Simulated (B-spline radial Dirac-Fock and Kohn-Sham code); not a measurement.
**The M4-N67N67 Auger spectrum of Sg**

System: the free seaborgium atom, configuration 1s2 2s2 2p6 3s2 3p6 3d10 4s2 4p6 4d10 4f14 5s2 5p6 5d10 5f14 6s2 6p6 6d3 7s2 7p1 (an excited configuration).

Model: relaxed Dirac-Fock hole states (ΔSCF) with Breit and QED corrections and a finite nucleus. Program: a radial finite-basis atomic code. The two-hole levels come from diagonalising the Coulomb interaction among the jj configurations; intensities are independent-particle Coulomb rates. Kinetic energies are from the vacuum level. Correlation energy is missing from these numbers. Open outer shells are spectators and are not coupled to the holes.

| kinetic energy (eV) | J | leading jj holes (weight) | leading LS term (weight) | intensity (%) |
| --- | --- | --- | --- | --- |
| 3988.8 | 0 | N6N6 (0.97) | ¹S0 (0.59) | 0.8 |
| 4003.8 | 2 | N6N6 (0.98) | ¹D2 (0.44) | 4.6 |
| 4009.8 | 4 | N6N6 (1.00) | ³H4 (0.70) | 20.6 |
| 4023.3 | 1 | N6N7 (1.00) | ³P1 (1.00) | 0.5 |
| 4025.5 | 6 | N6N7 (0.99) | ¹I6 (0.93) | 50.9 |
| 4027.3 | 2 | N6N7 (0.96) | ³P2 (0.57) | 0.8 |
| 4033.7 | 3 | N6N7 (1.00) | ³F3 (1.00) | 2.6 |
| 4034.1 | 4 | N6N7 (1.00) | ¹G4 (0.37) | 7.4 |
| 4036.5 | 5 | N6N7 (1.00) | ³H5 (1.00) | 11.1 |
| 4040.7 | 0 | N7N7 (0.97) | ³P0 (0.59) | 0.0 |
| 4052.2 | 2 | N7N7 (0.99) | ¹D2 (0.53) | 0.4 |
| 4059.2 | 4 | N7N7 (1.00) | ³F4 (0.60) | 0.2 |
| 4060.9 | 6 | N7N7 (0.99) | ³H6 (0.93) | 0.1 |

The strongest line, by its leading LS label ¹I6, lies at 4025.5 eV. The mean weight of the leading component is 0.99 in jj and 0.71 in LS coupling, so jj labels describe these levels better.

Values without a named source are computed, but for edge energies of neutral atoms, which are taken from tables.
